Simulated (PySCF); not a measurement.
## Telling isomers of C4H8N2Si2 apart by NMR

[PySCF: geometry from GFN2-xTB; GIAO PBE0/pcSseg-1 shieldings; non-relativistic Hamiltonian; one computed conformer; in vacuum; one averaged value for each set of equivalent atoms]

Shifts are taken against calculated references (same method and geometry level): 1H (31.72 ppm), 13C (186.93 ppm) against TMS. Where no couplings were computed, multiplicities follow the n + 1 count of equivalent neighbours, and m marks all less simple cases (inequivalent or close neighbours, rings, F or P nearby). Shifts are as computed. Against solution values, carbons near 30 ppm lie about +3 ppm off and those near 130 ppm about +5 ppm. Of 1309 compounds with measured shifts, 239 miss one by over three times the rms of a fit or turn the order of signals round; such compounds aren't used in these exercises. OH and NH positions are gas-phase values without hydrogen bonding to other molecules.

(1) Tabulate the signals of `c1ncn2c1C[SiH2][SiH2]2`, `C[Si](C#N)(C#N)C[SiH3]`, `N#C[C@@H]1C=C1N([SiH3])[SiH3]`, `C#C[Si@]([SiH3])(C#N)NC` and their relative energies.

(2) What is the quickest way to tell c1ncn2c1C[SiH2][SiH2]2 from N#C[C@@H]1C=C1N([SiH3])[SiH3]?

(3) What is the quickest way to tell N#C[C@@H]1C=C1N([SiH3])[SiH3] from C#C[Si@]([SiH3])(C#N)NC?

(4) What is the quickest way to tell c1ncn2c1C[SiH2][SiH2]2 from C[Si](C#N)(C#N)C[SiH3]?

Answers

(1) 
| SMILES | carbon types | δC | δH | E rel. (kcal/mol) |
| --- | --- | --- | --- | --- |
| c1ncn2c1C[SiH2][SiH2]2 | 1×C 2×CH 1×CH2 | 141.3, 140.8, 134.3, 3.8 | 7.24 (m, 1H), 7.07 (m, 1H), 5.23 (m, 2H), 4.47 (m, 2H), 2.64 (m, 2H) | 0.0 |
| C[Si](C#N)(C#N)C[SiH3] | 2×C 1×CH2 1×CH3 | 123.4, -1.0, -5.7 | 4.08 (t, 3H), 0.65 (s, 3H), 0.35 (q, 2H) | 9.6 |
| N#C[C@@H]1C=C1N([SiH3])[SiH3] | 2×C 2×CH | 128.8, 127.2, 70.6, 7.0 | 5.30 (d, 1H), 4.90 (s, 6H), 2.19 (m, 1H) | 65.5 |
| C#C[Si@]([SiH3])(C#N)NC | 2×C 1×CH 1×CH3 | 124.6, 103.8, 89.1, 33.0 | 3.54 (s, 3H), 3.04 (s, 3H), 2.18 (s, 1H), 0.33 (br s, 1H) | 48.7 |

Energies are electronic energies at PBE0/pcSseg-1 on these geometries, without zero-point or thermal terms, each for the one conformer computed, which needn't be the lowest.

(2) Both give the same number of carbon signals, but DEPT or the intensities differ. The first has an aromatic CH between two ring heteroatoms at 141.3 ppm, the second a β carbon of an enol-ether or enamine type C=C (CH) at 70.6 ppm. Their most deshielded carbons lie at 141.3 and 128.8 ppm. In the proton spectra the most deshielded non-exchanging signals are 7.24 (m, 1H) and 5.30 (d, 1H).

(3) Both give the same number of carbon signals, but DEPT or the intensities differ. The first has a three-membered-ring carbon (CH) at 7.0 ppm, the second a methyl carbon bonded to N (CH3) at 33.0 ppm. Their most deshielded carbons lie at 128.8 and 124.6 ppm. In the proton spectra the most deshielded non-exchanging signals are 5.30 (d, 1H) and 3.54 (s, 3H).

(4) Count the carbon signals: 4 against 3. The first has an aromatic CH between two ring heteroatoms at 141.3 ppm, the second a methyl carbon bonded to Si (CH3) at -1.0 ppm. Their most deshielded carbons lie at 141.3 and 123.4 ppm. In the proton spectra the most deshielded non-exchanging signals are 7.24 (m, 1H) and 4.08 (t, 3H).

Cost: 4 timed runs behind this (PBE0/pcSseg-1 NMR shielding; inputs of 16 atoms) took 56 to 70 s of wall time each, on one thread of Arm Neoverse N1 or Arm Neoverse V1. The hosts were shared with other jobs.
